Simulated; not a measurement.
F4+, configuration [He] 2p1 3s2 (not the ground configuration). All-electron calculation, non-relativistic Kohn-Sham, revPBE, spin-polarised, spherical densities, point nucleus; open shells are filled with parallel spins first. Program: a radial shooting solver on a logarithmic mesh with Libxc functionals.

Normalised radial functions P(r) = r R(r), r in bohr:

```
   r/bohr * 1s down, o 2p up, + 3s up (the largest magnitude, 2.14, reaches the edge; | marks zero, & curves that meet)
  0.01706                             o+        *
  0.02134                             o +         *
   0.0267                             o +           *
   0.0334                             o +             *
  0.04179                             |o +               *
  0.05228                             |o +                 *
  0.06541                             |o +                    *
  0.08183                             | o+                      *
   0.1024                             |  &                       *
   0.1281                             |  +o                      *
   0.1602                             | +  o                    *
   0.2005                             |+     o               *
   0.2508                            +|        o        *
   0.3138                          +  |          o *
   0.3925                        +    |        *   o
   0.4911                       +     |    *         o
   0.6144                       +     | *            o
   0.7686                         +   |*           o
   0.9616                             &         o
    1.203                             *    + o
    1.505                             *   o    +
    1.883                             * o       +
    2.356                             *o       +
    2.947                             &     +
    3.687                             &  +
    4.613                             &+
    5.771                             &
```

1s down: eigenvalue -817.38 eV, 0 radial nodes, <r> = 0.175 bohr, 90 % of the charge inside 0.313 bohr. 2p up: eigenvalue -126.62 eV, 0 radial nodes, <r> = 0.707 bohr, 90 % of the charge inside 1.14 bohr. 3s up: eigenvalue -48.222 eV, 2 radial nodes at r = 0.230, 0.952 bohr, <r> = 2.00 bohr, 90 % of the charge inside 2.89 bohr.

The run behind this needed 0.11 s of wall time on one thread of Intel Xeon Platinum 8259CL. The host was shared with other jobs.
